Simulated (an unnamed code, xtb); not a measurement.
## C4H7O2P: 4 structures ranked

4 gas-phase structures of C4H7O2P, from a drawn sample of its isomers (lower ones may exist). Each was relaxed with GFN2-xTB; where two conformers were screened, the lower at r2SCAN-D4/def2-SVP is listed:

A. `C=CP(=O)(O)C=C`, a singlet
B. `C#CC[P@](C)(=O)O`, a singlet
C. `C#C[P@](=O)(O)CC`, a singlet
D. `CC#C[P@](C)(=O)O`, a singlet

**Question.** Make a reasoned guess at their ranking by r2SCAN-D4/def2-SVP single-point energy.

**Answer.** Calculated order at r2SCAN-D4/def2-SVP: A (0.0), D (1.0), B (7.2), C (10.9) kcal/mol.

Energies above the lowest of each column, in kcal/mol; the last columns are at B3LYP-D3(BJ)/def2-SVP geometries (a dash: not run or not comparable):

```csv
structure,GFN2-xTB,HF/STO-3G,r2SCAN-D4/def2-SVP,B3LYP-D3(BJ)/def2-SVP,CCSD(T)/def2-SVP + ΔMP2/def2-TZVPP
A,7.5,16.8,0.0,0.0,0.0
D,0.0,0.0,1.0,3.9,1.8
B,3.5,7.8,7.2,8.6,6.6
C,8.6,8.8,10.9,12.4,–
```

CCSD(T)/def2-SVP + ΔMP2/def2-TZVPP puts A lowest of those it was run on; GFN2-xTB picks D, HF/STO-3G picks D. Flexible structures stand in one conformer each, not always the lowest. Frequencies (GFN2-xTB) were run for A, B, D alone. ΔMP2 is the change of the MP2 energy from the smaller to the larger basis.

Over these structures GFN2-xTB departs from r2SCAN-D4/def2-SVP by 3.7 kcal/mol on average once a common shift is removed. The r2SCAN-D4/def2-SVP energy: about 1.4 s on a shared host (unnamed code).

Hardware used for the timed runs behind this: 4 threads of Arm Neoverse V2. The machines were shared with other jobs. The unnamed code was a development build.
